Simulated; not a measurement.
# Molecular dynamics of H$_{14}$C$_{2}$O$_{3}$

Input file:

```yaml
crystal:
  lattice:
    - [7.803549, 0.0, 0.0]
    - [0.0, 7.803549, 0.0]
    - [0.0, 0.0, 7.803549]
  atoms:
    - { symbol: C, position: [0.67725523, 0.69673863, 0.16713767] }
    - { symbol: H, position: [0.78465247, 0.74776433, 0.24027199] }
    - { symbol: H, position: [0.56893275, 0.67602223, 0.25252217] }
    - { symbol: H, position: [0.71350001, 0.57426391, 0.1112247] }
    - { symbol: H, position: [0.64200288, 0.78672247, 0.06649685] }
    - { symbol: C, position: [0.84075818, 0.32069757, 0.43773502] }
    - { symbol: H, position: [0.97204261, 0.32069651, 0.48535991] }
    - { symbol: H, position: [0.75663064, 0.25744585, 0.52964474] }
    - { symbol: H, position: [0.83478463, 0.2559441, 0.31420163] }
    - { symbol: H, position: [0.79796489, 0.45236381, 0.42404006] }
    - { symbol: C, position: [0.12140541, 0.73799232, 0.89025759] }
    - { symbol: H, position: [0.13008629, 0.60067516, 0.86787828] }
    - { symbol: H, position: [0.24751136, 0.78617634, 0.92582468] }
    - { symbol: H, position: [0.02756856, 0.76218749, 0.9909584] }
    - { symbol: H, position: [0.08146656, 0.80254167, 0.77342404] }
    - { symbol: C, position: [0.34847791, 0.36975634, 0.16681079] }
    - { symbol: H, position: [0.33492348, 0.49400371, 0.10520338] }
    - { symbol: H, position: [0.39837492, 0.39054878, 0.29571588] }
    - { symbol: H, position: [0.43675978, 0.29206014, 0.09139437] }
    - { symbol: H, position: [0.2238246, 0.30748417, 0.17429649] }
    - { symbol: O, position: [0.53107259, 0.97258099, 0.74296909] }
    - { symbol: H, position: [0.51586204, 1.01130776, 0.62610819] }
    - { symbol: H, position: [0.58593367, 0.86032286, 0.73036963] }
    - { symbol: O, position: [0.7256016, 0.1287667, 0.99511579] }
    - { symbol: H, position: [0.65614147, 0.08255338, 0.90071639] }
    - { symbol: H, position: [0.84188832, 0.10453054, 0.95962018] }
    - { symbol: O, position: [0.9168237, 0.90440553, 0.49846118] }
    - { symbol: H, position: [0.89900337, 1.02608809, 0.50944687] }
    - { symbol: H, position: [1.02479226, 0.89102251, 0.4350369] }
    - { symbol: O, position: [0.20866599, 0.85089449, 0.3181424] }
    - { symbol: H, position: [0.31551658, 0.91400798, 0.33434913] }
    - { symbol: H, position: [0.19870977, 0.83394391, 0.19647638] }
    - { symbol: O, position: [0.51524444, 0.03117547, 0.36504813] }
    - { symbol: H, position: [0.51581875, 0.13648243, 0.30001862] }
    - { symbol: H, position: [0.61237204, -0.03201728, 0.32093519] }
    - { symbol: O, position: [0.71950803, 0.68087964, 0.68146994] }
    - { symbol: H, position: [0.80613744, 0.74918081, 0.62190039] }
    - { symbol: H, position: [0.77820381, 0.62525606, 0.77418809] }
basis:
  ecutwfc: 500.0
kpoints:
  mp_grid: { grid: [1, 1, 1] }
hamiltonian:
  xc: r2scan
  dispersion: d3bj
scf:
  occupations: { method: fermi_dirac, width: 0.02 }
  lower_state_search: "off"
md:
  timestep: 0.5
  n_steps: 20
  ensemble: nvt_langevin
  temperature: 1000.0
  initial_velocities: maxwell_boltzmann
  seed: 647248
  friction: 0.02
  masses: [{ species: H, mass: 2.014 }]
```

Launched with:

```bash
$ dft run input.yaml --threads 1 --pin off --max-ram 3072MiB --backend cpu --events-out ev --progress --plain --runs-dir out
```

It starts from a partly relaxed structure (largest force component 0.33 eV/Å).

Output, in part (step lines):

```
md step     0: t =     0.00 fs  T =   973.7 K  F+E_penalty+E_count = -4871.78592539 eV  E_kin = 4.782620 eV  (9 SCF iters)
md step     1: t =     0.50 fs  T =   952.7 K  F+E_penalty+E_count = -4871.71082029 eV  E_kin = 4.679405 eV  (8 SCF iters)
md step     2: t =     1.00 fs  T =   904.6 K  F+E_penalty+E_count = -4871.50196142 eV  E_kin = 4.443241 eV  (8 SCF iters)
md step     3: t =     1.50 fs  T =   835.4 K  F+E_penalty+E_count = -4871.20804564 eV  E_kin = 4.103439 eV  (8 SCF iters)
md step     4: t =     2.00 fs  T =   735.3 K  F+E_penalty+E_count = -4870.89228188 eV  E_kin = 3.611595 eV  (8 SCF iters)
md step     5: t =     2.50 fs  T =   682.7 K  F+E_penalty+E_count = -4870.63110453 eV  E_kin = 3.353427 eV  (5 SCF iters)
md step     6: t =     3.00 fs  T =   665.8 K  F+E_penalty+E_count = -4870.46495583 eV  E_kin = 3.270193 eV  (5 SCF iters)
md step     7: t =     3.50 fs  T =   676.8 K  F+E_penalty+E_count = -4870.39205938 eV  E_kin = 3.324279 eV  (5 SCF iters)
md step     8: t =     4.00 fs  T =   684.3 K  F+E_penalty+E_count = -4870.38762997 eV  E_kin = 3.361294 eV  (6 SCF iters)
md step     9: t =     4.50 fs  T =   709.2 K  F+E_penalty+E_count = -4870.41386106 eV  E_kin = 3.483365 eV  (5 SCF iters)
md step    10: t =     5.00 fs  T =   709.4 K  F+E_penalty+E_count = -4870.45049103 eV  E_kin = 3.484617 eV  (7 SCF iters)
md step    11: t =     5.50 fs  T =   756.1 K  F+E_penalty+E_count = -4870.48088618 eV  E_kin = 3.713652 eV  (5 SCF iters)
md step    12: t =     6.00 fs  T =   771.5 K  F+E_penalty+E_count = -4870.48450730 eV  E_kin = 3.789353 eV  (5 SCF iters)
md step    13: t =     6.50 fs  T =   768.4 K  F+E_penalty+E_count = -4870.44594239 eV  E_kin = 3.774388 eV  (6 SCF iters)
md step    14: t =     7.00 fs  T =   798.1 K  F+E_penalty+E_count = -4870.36876083 eV  E_kin = 3.920248 eV  (5 SCF iters)
md step    15: t =     7.50 fs  T =   761.1 K  F+E_penalty+E_count = -4870.27114128 eV  E_kin = 3.738553 eV  (5 SCF iters)
md step    16: t =     8.00 fs  T =   770.0 K  F+E_penalty+E_count = -4870.15669365 eV  E_kin = 3.781995 eV  (5 SCF iters)
md step    17: t =     8.50 fs  T =   722.0 K  F+E_penalty+E_count = -4870.02773037 eV  E_kin = 3.546559 eV  (5 SCF iters)
md step    18: t =     9.00 fs  T =   702.4 K  F+E_penalty+E_count = -4869.89706529 eV  E_kin = 3.450142 eV  (6 SCF iters)
md step    19: t =     9.50 fs  T =   719.1 K  F+E_penalty+E_count = -4869.77738544 eV  E_kin = 3.532083 eV  (5 SCF iters)
md step    20: t =    10.00 fs  T =   705.0 K  F+E_penalty+E_count = -4869.68934691 eV  E_kin = 3.462721 eV  (8 SCF iters)
```

The run went to its last step. The mean temperature of the second half is 26 % below the set value. A run of 0.01 ps of so small a system gives no equilibrium averages. Limits of this set-up: coarse k mesh.

Mean squared displacements from the first frame to the last, about the centre of mass: C 0.01 Å², H 0.06 Å², O 0.01 Å².

Last frame:

```xyz
38
Lattice="7.8035 0.0000 0.0000 0.0000 7.8035 0.0000 0.0000 0.0000 7.8035" Properties=species:S:1:pos:R:3
C 5.341 5.430 1.269
H 6.277 5.610 1.888
H 4.579 5.158 1.948
H 5.695 4.516 0.849
H 5.154 6.124 0.470
C 6.566 2.489 3.371
H 7.593 2.372 3.625
H 6.009 2.005 4.133
H 6.569 1.942 2.427
H 6.298 3.455 3.427
C 0.902 5.709 6.958
H 0.987 4.625 6.676
H 1.827 6.093 7.222
H 0.234 5.697 7.788
H 0.389 6.139 6.014
C 2.750 2.804 1.365
H 2.745 3.764 0.984
H 3.180 2.878 2.321
H 3.409 2.268 0.732
H 1.698 2.334 1.296
O 4.120 7.483 5.841
H 3.994 7.793 4.945
H 4.779 6.776 5.680
O 5.589 1.175 7.825
H 4.821 0.904 7.151
H 6.372 1.425 7.268
O 7.134 7.067 3.938
H 6.998 7.935 4.323
H 7.702 6.978 3.208
O 1.563 6.752 2.497
H 2.444 7.178 2.612
H 1.575 6.514 1.562
O 4.066 0.160 2.905
H 4.005 0.788 2.216
H 4.799 -0.329 2.467
O 5.619 5.340 5.287
H 6.318 5.949 4.691
H 6.163 5.252 6.132
```

The run took 7.6 min on 1 thread of Intel(R) Xeon(R) Platinum 8488C (Sapphire Rapids), with other jobs on the host, peak memory 1.4 GiB.
